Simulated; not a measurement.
Results of a calculation; reference values are marked as such.
All-electron atom: Kr6+ in [Ar] 3d10 4s2.

Level of theory: Dirac Kohn-Sham, exchange-only B88, spin-unpolarised, spherical densities, point nucleus (a radial shooting solver on a logarithmic mesh with Libxc functionals).

Energy parts (eV):
| part | energy |
|---|---|
| total | -75636.645 |
| kinetic | 77723.597 |
| electron-nucleus | -180020.536 |
| Hartree | 29185.093 |
| exchange | -2524.799 |

Orbitals (lengths in bohr, moments of r in powers of bohr; r(90%) holds 90 % of the orbital's charge):
orbital  occ.  eigenvalue (eV)  r(90%)
1s1/2       2        -14251.41  0.0742
2s1/2       2        -1956.482   0.284
2p1/2       2        -1777.549   0.257
2p3/2       4        -1723.634   0.263
3s1/2       2        -354.4590   0.787
3p1/2       2        -291.1685   0.810
3p3/2       4        -283.1862   0.825
3d3/2       4        -172.6547   0.891
3d5/2       6        -171.3264   0.896
4s1/2       2        -101.3955    1.97
4p1/2       0         -84.4135    2.15
4p3/2       0         -83.2239    2.18
4d3/2       0         -57.4060    2.69
4d5/2       0         -57.2434    2.70
5s1/2       0         -47.1519    3.82
4f5/2       0         -36.1818    3.62
4f7/2       0         -36.1772    3.62

The highest occupied level is 4s1/2 at -101.40 eV. Summed over all electrons, <r^2> = 10.81 bohr^2, which gives a Langevin (diamagnetic) susceptibility term of -8.57 x 10^-6 cm^3/mol.

The calculation behind this took 0.1 s (wall time) on one thread (processor not recorded).
